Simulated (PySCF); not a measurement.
## How methods differ on the ionisation energy of Pa(71+)

Pa(71+) [Ar] 3d2 (3F) → Pa(72+) [Ar] 3d1 (2D), as a difference of total energies. Computed with PySCF 2.14 in an even-tempered Gaussian basis (19 s from 23 bohr⁻², ratio 2.2; 15 p from 30 bohr⁻², ratio 2.2; 8 d from 30 bohr⁻², ratio 2.2; 4 f from 110 bohr⁻², ratio 2.4; 3 g from 160 bohr⁻², ratio 2.4; 3 h from 240 bohr⁻², ratio 2.4), with scalar relativity by spin-free X2C-1e. Correlated levels: outer shells: [Ne] frozen; virtual orbitals above 40 to 60 times the deepest correlated orbital energy dropped. The calculations carry no spin-orbit coupling.

```csv
method,ionisation energy (eV)
UHF,8676.1
LDA,8672.3
PBE,8674.5
PBE0,8675.3
r2SCAN,8677.9
MP2 (outer shells),8675.8
SCS-MP2 (outer shells),8675.7
```

Spin-orbit coupling is strong in these open shells (close to jj coupling). The scalar numbers leave it out and a first-order estimate fails, so it can dominate the gap to the real levels.

Breit and QED terms and the two-electron picture change are absent.

For comparison: 8780 ± 60 eV (theoretical estimate listed by NIST; NIST Atomic Spectra Database, ionization energies).
